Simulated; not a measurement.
Isolated molecules relaxed with PBE0-D4/def2-TZVP; ΔE leaves out vibrations. CBS: MP2 limit from def2 TZ/QZ plus the TZ coupled-cluster correction, frozen cores. Functionals use def2-TZVPP. Elements past krypton have def2 core potentials. For Sn outer-core shells are correlated without core-valence functions, which leaves a few kJ/mol of doubt a bond. One conformer a species, not always the lowest.

`C=CC[SiH2]F` + `[SnH3][CH]1C[SiH2]1` → `F[SiH2]C1C[SiH2]1` + `C=C[CH2][SnH3]`  (redistribution)

```tsv
level	ΔE (kJ/mol)	difference from CCSD(T)/CBS
PBE-D4	-12.4	-2.2
r2SCAN-D4	-12.9	-2.7
ωB97M-V	-11.0	-0.8
B2PLYP	-11.6	-1.4
PBE	-12.4	-2.2
r2SCAN	-12.9	-2.7
PBE0	-12.0	-1.8
HF/def2-TZVPP	-11.3	-1.1
MP2/def2-TZVPP	-9.6	0.6
SCS-MP2/def2-TZVPP	-9.6	0.6
CCSD(T)/def2-TZVPP	-10.1	0.1
HF/def2-QZVPP	-11.2	-1.0
MP2/def2-QZVPP	-9.7	0.5
HF/CBS(def2)	-11.2	-1.0
MP2/CBS(def2)	-9.8	0.4
CCSD/CBS(def2)	-10.4	-0.2
CCSD(T)/CBS	-10.2	0
```

Largest T1 diagnostic among the species: 0.013.

CCSD(T)/CBS has its own doubt, a few kJ/mol and more with outer-core shells, so smaller differences from it don't rank the levels.

Wall-clock times of runs on species here: PBE0-D4/def2-TZVP vibrational analysis (2 runs), 81 s to 13 min each. They ran on 2 to 4 threads of AMD EPYC 7R13 (where recorded), plus one NVIDIA H100 GPU for one of the runs. Some shared hosts and GPUs; development build.
